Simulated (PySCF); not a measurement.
# ³¹P chemical shifts

- geometry from GFN2-xTB
- NMR shieldings at PBE0/pcSseg-1/GIAO
- code: PySCF 2.14.0 with density-fitted response routines
- averaged over atoms made equivalent by symmetry, fast rotation or ring inversion, no solvent, one conformer, relativity neglected

Shieldings were converted by a linear fit to measured shifts: ³¹P (scatter 18.1 ppm rms vs H3PO4, solution or neat liquid). Occasional misses reach two or three times the rms, and more in compound classes unlike the fitted ones.

**Question.** Give the ³¹P shifts of `O=C=PC1CCCC1`.

**Answer.** 
```json
{"compound": "O=C=PC1CCCC1", "environment": "phosphorus bonded to 2 C", "δ (ppm)": "-161.2"}
```

**Question.** Order these by ³¹P shift, lowest first.
A. C#C[P@@H](=O)C1CCC1
B. CCc1oc(C)cp1
C. C#CC[P@@]1(=O)C[C@H]1C
D. C=CP1(=O)CC=CC1
E. C=C/C=P/CC(C)=O
F. C#CC[P@@](C)(=O)C=C

**Answer.** C (-44.5 ppm, phosphorus bonded to 3 C, O, in a 3-membered ring), A (-12.6 ppm, phosphorus bonded to 2 C, O, H), F (10.0 ppm, phosphorus bonded to 3 C, O), D (33.0 ppm, phosphorus bonded to 3 C, O, in a 5-membered ring), B (102.9 ppm, phosphorus bonded to 2 C, in a 5-membered ring), E (236.7 ppm, phosphorus bonded to 2 C).

Cost: 7 timed runs behind this (PBE0/pcSseg-1 NMR shielding; inputs of 17 atoms) took 26 s to 2.4 min of wall time each (median 34 s), on one thread of various Arm Neoverse and Intel Xeon processors (where recorded). Some hosts were shared with other jobs.
